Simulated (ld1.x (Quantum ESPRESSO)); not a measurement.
## Building the PAW potential for Dy (PBEsol, scalar-relativistic).

- Element: dysprosium
- Generator: ld1.x (Quantum ESPRESSO) 7.5
- Type: PAW
- Functional: PBEsol
- Relativity: scalar-relativistic
- Frozen core: [Kr] 4d10
- Valence charge: 20
- Reference configuration: 4f10 5s2 5p6 5d0 6s1.5 6p0 (charge +0.5)
- Partial waves: 5s (bound): rcut 2.05, rcutus 2.35 bohr; 6s (bound): rcut 2.05, rcutus 2.35 bohr; 5p (bound): rcut 2.25, rcutus 2.90 bohr; 6p (bound, empty): rcut 2.25, rcutus 2.90 bohr; 5d (bound, empty): rcut 2.20, rcutus 2.85 bohr; 5d channel at 0.85 Ry: rcut 2.20, rcutus 2.85 bohr; 4f (bound): rcut 1.25, rcutus 1.35 bohr; 4f channel at -0.15 Ry: rcut 1.25, rcutus 1.35 bohr
- Local potential: all-electron potential smoothed inside 1.10 bohr (lloc = -1)
- Core correction: Bessel-smoothed model core, default radius (core density twice the valence density)
- Augmentation charge: GAUSS, radius 1.05 bohr

All-electron outer shells of the reference configuration (PBEsol, scalar-relativistic, ld1.x):

| shell | level (eV) | outermost node (bohr) | outermost maximum (bohr) |
| --- | --- | --- | --- |
| 4p | -294.34 | 0.28 | 0.51 |
| 4d | -155.96 | 0.26 | 0.53 |
| 5s | -52.06 | 0.63 | 1.16 |
| 5p | -28.48 | 0.67 | 1.33 |
| 6s | -6.23 | 1.57 | 3.35 |
| 4f | -6.22 | – | 0.54 |
| 5d | -3.90 | 0.76 | 2.06 |
| 6p | -3.19 | 1.91 | 4.42 |

Calculated quality:

```
Configuration tests                       : test run stopped at test 5 of 7 (negative rho), 1 before it not solved; not counted: 4f11 5s2 5p6 5d0 6s0 6p0 (solver errors, printed error -4047 eV)
Lowest eigenvalue of the overlap operator : -1.06 (p channel); it is negative, so in a basis up to 400 Ry S is not positive definite and the file is unfit for use
```

The ghost test of this file was not conclusive. Its overlap operator is not positive definite in a basis up to 400 Ry (lowest eigenvalue s -0.10, p -1.06), so the file is unfit for use: the generalised eigenproblem breaks down once the basis is large enough, and its test numbers describe a broken file.

Generation and tests took about 8.9 s on one core of a shared server CPU.
